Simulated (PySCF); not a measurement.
**Correlation energy of Rf⁸⁶⁺ (rutherfordium, charge +86)**

Starting occupation: [Ar]. Calculation: PySCF 2.14, in an even-tempered Gaussian basis (17 s from 13 bohr⁻², ratio 2.6; 15 p from 17 bohr⁻², ratio 2.6; 5 d from 18 bohr⁻², ratio 2.8; 3 f from 260 bohr⁻², ratio 2.8); X2C-1e with screened-nucleus spin-orbit coupling, Gaussian nucleus. Frozen: [Ne]; 8 electrons correlated; the 58 highest virtual spinors left out.

MP2 pair energies summed by pair of shells (mhartree):

```json
{"pair": "3p3/2-3p3/2", "energy": "-212.82", "share (%)": "46.4"}
{"pair": "3p1/2-3p3/2", "energy": "-145.04", "share (%)": "31.6"}
{"pair": "3p1/2-3p1/2", "energy": "-36.23", "share (%)": "7.9"}
{"pair": "3p3/2-3s1/2", "energy": "-30.16", "share (%)": "6.6"}
{"pair": "3p1/2-3s1/2", "energy": "-19.05", "share (%)": "4.2"}
{"pair": "3s1/2-3s1/2", "energy": "-15.07", "share (%)": "3.3"}
```

Total MP2 correlation energy: -458.36 mhartree.

The virtual space was cut to 54 spinors, which keep -440.92 of the -458.36 mhartree of MP2 correlation.

```
  level  correlation energy (mhartree)
   CCSD                        -469.28
    (T)                          -0.59
CCSD(T)                        -469.87
```

Diagnostics: T1 = 6.7e-05, largest double amplitude 0.023.

Question: Is a single reference adequate?

Answer: Yes: T1 lies below 0.03 and no double amplitude reaches 0.07.

The coupled-cluster values are those of the cut space; adding the MP2 remainder, -17.44 mhartree, estimates the full space.

At this charge the one-electron X2C treatment keeps the bare 1/r₁₂, with no two-electron picture change or Breit term. The effect here is smaller than on the frozen 1s shell.
